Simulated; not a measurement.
A set of 12 reactions (substitution), with CCSD(T)/CBS values in kJ/mol:

```tsv
reaction	ΔE
`CCC(C)Cl` + `CC(C)(C)N` → `CCNC(C)(C)C` + `CCCl`	51.3
`C#CCS` + `C=C=N` → `C=C=NCS` + `C#C`	30.0
`C#C[C]([SiH3])([InH2])O[SiH3]` + `O=CO` → `C#COC=O` + `[SiH3]O[CH]([SiH3])[InH2]`	121.5
`[OH][Al-]1([F])[O]C(C(F)(F)F)=CC(C(F)(F)F)=[O+]1` + `[OH][Ga]([F])[Cl]` → `FC(F)(F)C1=CC(C(F)(F)F)=[O+][Ga-]([F])([Cl])[O]1` + `[OH][Al]([OH])[F]`	21.7
`C[O][Y]([OH])[OH]` + `PS` → `CSP` + `[OH][Y]([OH])[OH]`	-47.6
`O=COCO` + H–F → `O=CF` + `OCO`	39.9
`C[Si@H](F)[C@@H](F)Cl` + HCl → `FC(Cl)Cl` + `C[SiH2]F`	55.6
`C[O][V](=[O])([OH])[OH]` + `NB(O)O[SiH3]` → `COB(N)O[SiH3]` + `[O]=[V]([OH])([OH])[OH]`	4.8
`C#CCOC(=O)OC` + `N=CO` → `C#COC=N` + `COC(=O)OC`	86.6
`FC[CH](F)[SnH3]` + HCl → `FCC(F)Cl` + `[SnH4]`	23.6
`[BH2][AlH][O][SiH2]C` + `BC(O)[SiH3]` → `BC([SiH3])OC` + `[BH2][AlH][O][SiH3]`	91.2
`C=N[SiH](F)CCl` + HI → `ClCI` + `C=N[SiH2]F`	52.2
```

Isolated molecules relaxed with PBE0-D4/def2-TZVP; ΔE leaves out vibrations. CBS: MP2 limit from def2 TZ/QZ plus the TZ coupled-cluster correction, frozen cores. This one scheme is used for every species. Functionals use def2-TZVPP. B3LYP here is the variant with VWN-RPA as its local correlation; programs differ in this. def2 core potentials past Kr. For Ga, I, In, Sn, V, Y outer-core shells are correlated without core-valence functions, which leaves a few kJ/mol of doubt a bond. Scalar relativity is left out up to krypton. One conformer a species, not always the lowest.

Give the mean, mean absolute and largest difference (level minus CCSD(T)/CBS, kJ/mol) for: PBE-D4, r2SCAN-D4, PBE0-D4, ωB97M-V, B2PLYP, PBE, r2SCAN, B3LYP, MP2/def2-TZVPP, CCSD/def2-TZVPP, CCSD(T)/def2-TZVPP, SCS-MP2/def2-QZVPP, MP2/CBS(def2), CCSD/CBS(def2). (Best estimate.)

Computed: 
| level | mean | mean absolute | largest |
| --- | --- | --- | --- |
| PBE-D4 | -3.0 | 5.7 | -10.9 |
| r2SCAN-D4 | -1.3 | 4.7 | -11.4 |
| PBE0-D4 | -1.5 | 4.8 | -10.4 |
| ωB97M-V | -1.4 | 4.6 | -9.9 |
| B2PLYP | -2.4 | 4.8 | -8.9 |
| PBE | -3.9 | 7.9 | -14.1 |
| r2SCAN | -1.6 | 5.2 | -12.2 |
| B3LYP | -3.9 | 8.0 | -17.5 |
| MP2/def2-TZVPP | 0.5 | 2.5 | 7.3 |
| CCSD/def2-TZVPP | -0.8 | 3.7 | 8.3 |
| CCSD(T)/def2-TZVPP | -0.9 | 2.9 | 6.8 |
| SCS-MP2/def2-QZVPP | -1.0 | 2.0 | -4.7 |
| MP2/CBS(def2) | 1.5 | 4.2 | 10.2 |
| CCSD/CBS(def2) | 0.2 | 1.4 | -2.9 |

The largest T1 diagnostic in the set is 0.032, for `[O]=[V]([OH])([OH])[OH]` (customary mark 0.02).

CCSD(T)/CBS is a level of theory with its own doubt, and the functionals carry their triple-zeta basis error, so these figures describe this set and don't rank the functionals.

Wall times of runs on species here (2 to 22 atoms): PBE-D4/def2-TZVPP single point (47 runs), 0.2 to 5.5 s each on 2 to 11 threads, plus one NVIDIA H100 GPU for 8 of the runs; B97M-V/def2-TZVPP single point (38 runs), 0.45 to 15 s each on 2 to 11 threads, plus one NVIDIA H100 GPU for 6 of the runs; MP2/def2-QZVPP single point (34 runs), 4.9 to 44 s each on 2 to 11 threads, plus one NVIDIA H100 GPU for 7 of the runs; PBE0-D4/def2-TZVP vibrational analysis (34 runs), 1.2 s to 5.1 min each on 2 to 4 threads, plus one NVIDIA H100 GPU for 3 of the runs. They ran on various AMD EPYC, Arm Neoverse and Intel Xeon processors (where recorded). Some hosts and some GPUs were shared with other jobs. The program was a development build.
